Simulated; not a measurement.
Pa III, 89 electrons, occupied as [Rn] 5f2 6d1.

Calculated with a radial shooting solver on a logarithmic mesh with Libxc functionals: scalar-relativistic Kohn-Sham, PBE, spin-polarised, spherical densities, point nucleus; open shells are filled with parallel spins first (spin-orbit coupling, left out, can overturn this in heavy ions).

Energy parts (eV):
| part | energy |
|---|---|
| total | -740293.14 |
| kinetic | 867845.63 |
| electron-nucleus | -1870499.25 |
| Hartree | 274943.17 |
| exchange-correlation | -12582.70 |

Orbitals (lengths in bohr, moments of r in powers of bohr; r(max) is where P^2 peaks):
orbital  occ.  eigenvalue (eV)       <r^4>    r(max)      <r>   <1/r>
1s up       1        -113067.6   2.068e-07  0.008273  0.01386   120.7
1s down     1        -113067.6   2.068e-07  0.008273  0.01386   120.7
2s up       1        -21062.28  0.00002849   0.04907  0.05821   28.41
2s down     1        -21062.27  0.00002849   0.04907  0.05821   28.41
2p up       3        -17553.46  0.00002574   0.04184  0.05413   23.82
2p down     3        -17553.45  0.00002574   0.04184  0.05413   23.82
3s up       1        -5306.730    0.001007    0.1388   0.1502   10.48
3s down     1        -5306.573    0.001007    0.1388   0.1502   10.48
3p up       3        -4330.458    0.001194    0.1414   0.1543   9.181
3p down     3        -4330.295    0.001194    0.1414   0.1543   9.181
3d up       5        -3472.133   0.0009210    0.1156   0.1403   8.530
3d down     5        -3472.001   0.0009210    0.1156   0.1403   8.530
4s up       1        -1351.617     0.02050    0.3095   0.3258   4.565
4s down     1        -1351.504     0.02050    0.3095   0.3258   4.564
4p up       3        -1032.737     0.02840    0.3304   0.3506   4.023
4p down     3        -1032.642     0.02840    0.3304   0.3506   4.022
4d up       5        -707.8430     0.03592    0.3337   0.3642   3.633
4d down     5        -707.7397     0.03591    0.3337   0.3642   3.633
4f up       7        -361.7192     0.04256    0.2908   0.3623   3.287
4f down     7        -361.5589     0.04251    0.2908   0.3622   3.287
5s up       1        -307.6844      0.3792    0.6462   0.6821   2.045
5s down     1        -307.1205      0.3777    0.6459   0.6815   2.047
5p up       3        -210.0477      0.6278    0.7182   0.7685   1.764
5p down     3        -209.2871      0.6245    0.7177   0.7675   1.767
5d up       5        -106.3473       1.329    0.8156   0.9075   1.455
5d down     5        -105.3522       1.318    0.8145   0.9058   1.459
5f up       2         -15.6223       18.59     1.112    1.538  0.8704
5f down     0         -14.3193       19.07     1.108    1.540  0.8719
6s up       1         -59.1077       9.228     1.384    1.509  0.8712
6s down     1         -57.7470       9.217     1.383    1.508  0.8717
6p up       3         -35.7689       21.62     1.653    1.848  0.6966
6p down     3         -34.4075       21.82     1.652    1.850  0.6960
6d up       1         -14.4795       124.2     2.329    2.778  0.4549
6d down     0         -13.2859       129.7     2.344    2.808  0.4495
7s up       0         -14.9795       284.7     3.244    3.566  0.3543
7s down     0         -13.9671       286.2     3.275    3.575  0.3521
7p up       0         -10.2436       733.2     4.164    4.531  0.2763

The highest occupied level is 6d up at -14.479 eV. The configuration is held as typed, so some empty levels lie below it. Summed over all electrons, <r^2> = 62.32 bohr^2, which gives a Langevin (diamagnetic) susceptibility term of -49.4 x 10^-6 cm^3/mol.

Time and hardware: the run behind this took 0.52 s of wall time on one thread (processor not recorded).
